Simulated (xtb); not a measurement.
xtb input:

```bash
xtb mol.xyz --gfn 2 --sp --chrg 0 --uhf 1
```
mol.xyz:
```
2

Pb    -0.00000000    -0.00000000    -1.05929191
I      0.00000000     0.00000000     1.63890446
```

Problem. What final total energy does it print?

Solution. -6.14462 Eh (GFN2-xTB).
